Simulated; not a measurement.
Reaction R1 → P1, each structure at its B3LYP-D3(BJ)/def2-TZVP stationary point, reached from a drawn start; harmonic modes at that level show minima.
R1, ClGeH7OSi (SMILES Cl.[SiH3][O][GeH3]) (charge 0, multiplicity 1):
```xyz
11

Si     1.6298    -0.1696    -0.2207
O      0.0388     0.0667     0.1571
Ge    -1.4837    -0.2647    -0.7561
H      1.9849     0.5943    -1.4406
H      2.4284     0.3012     0.9283
H      1.8883    -1.6077    -0.4710
H     -1.5266    -1.7744    -1.0356
H     -2.6008     0.1990     0.1792
H     -1.4186     0.5479    -2.0580
Cl    -0.6369     1.3130     2.9336
H     -0.3036     0.7944     1.7836
```
P1, ClGeH7OSi (SMILES [OH][GeH3].[SiH3]Cl) (charge 0, multiplicity 1):
```xyz
11

Si    -1.94897    -0.01101     0.87508
Cl    -1.30049    -1.97720     0.65400
H     -3.01130    -0.03910     1.90124
H     -2.48550     0.45903    -0.41147
H     -0.81822     0.80822     1.34259
O      0.36540     0.03384    -1.34563
Ge     1.96285     0.33168    -0.57752
H      0.10502    -0.89277    -1.29405
H      2.15946     1.84550    -0.71111
H      1.91739    -0.10628     0.89860
H      3.05437    -0.45192    -1.33162
```

P less R. No zero-point or thermal terms; no spin–orbit coupling. One arrangement of each flexible species, with no search for the lowest. No counterpoise correction.

Cores are frozen in the correlated methods. In cc and def2 sets filled d and f shells under p-block atoms count as core.

Codes used: unnamed code (Gaussian basis) for Hartree–Fock, density functionals and correlated methods. All values are computed, each at the level named.

Total energies in hartree:

```json
[
 {"structure": "R1", "PBE/def2-TZVPPD": "-2905.488236", "r2SCAN/def2-TZVPPD": "-2906.135867", "CCSD(T)/def2-TZVPPD": "-2903.655664"},
 {"structure": "P1", "PBE/def2-TZVPPD": "-2905.484904", "r2SCAN/def2-TZVPPD": "-2906.130945", "CCSD(T)/def2-TZVPPD": "-2903.648411"}
]
```

Q: Work out the reaction energy at each level in kJ/mol (1 hartree = 2625.49964 kJ/mol), and say how far PBE/def2-TZVPPD lies from CCSD(T)/def2-TZVPPD.

A: 
- PBE/def2-TZVPPD: (-2905.484904) − (-2905.488236) = 0.003332 hartree = 8.7 kJ/mol
- r2SCAN/def2-TZVPPD: (-2906.130945) − (-2906.135867) = 0.004922 hartree = 12.9 kJ/mol
- CCSD(T)/def2-TZVPPD: (-2903.648411) − (-2903.655664) = 0.007253 hartree = 19.0 kJ/mol
PBE/def2-TZVPPD less CCSD(T)/def2-TZVPPD: -10.3 kJ/mol. CCSD(T)/def2-TZVPPD is the level counted from, the highest shown, and no exact or measured value.

The program is a first-principles code.
